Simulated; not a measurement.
Two isomers of C3H7NSi: A = `C#C[SiH2]CN`, B = `C=C[SiH]1CN1`.

Calculated with an electronic-structure code (gas phase, PBE0-D4/def2-TZVP geometries, no zero-point term in ΔE). CCSD(T)/CBS is the MP2 limit (def2-TZVPP, def2-QZVPP) plus CCSD(T) − MP2 in def2-TZVPP, frozen cores. Functionals use def2-TZVPP. B3LYP here is the variant with VWN-RPA as its local correlation; programs differ in this. Each species was taken in one conformer, which may not be the lowest.

(1) Which isomer does CCSD(T)/CBS put lower? Give the gap. (Estimate.)

(2) Give E(B) − E(A) in kJ/mol with PBE0-D4, HF/def2-TZVPP, CCSD(T)/def2-TZVPP, B2PLYP, CCSD/def2-TZVPP, PBE-D4, B3LYP-D4. (Best estimate.)

Largest T1 diagnostic: 0.012.

Answers

(1) The calculation gave: B, by 21.5 kJ/mol.

(2) The program gave: PBE0-D4 -44.5, HF/def2-TZVPP -1.3, CCSD(T)/def2-TZVPP -20.8, B2PLYP -20.2, CCSD/def2-TZVPP -18.3, PBE-D4 -46.1, B3LYP-D4 -27.3. None reverses the order clearly.

In def2-TZVPP, CCSD(T) changes the Hartree–Fock value by −19.5 kJ/mol (the triples alone add −2.6 kJ/mol) and MP2 changes it by −16.3 kJ/mol.

Wall times of runs on species here (12 atoms): PBE-D4/def2-TZVPP single point (2 runs), 1.6 to 2.1 s each; CCSD(T)/def2-TZVPP single point (2 runs), 43 to 87 s each. They ran on 4 threads of Intel Xeon 6975P-C or Intel Xeon Platinum 8488C. The hosts were shared, and the program was a development build.
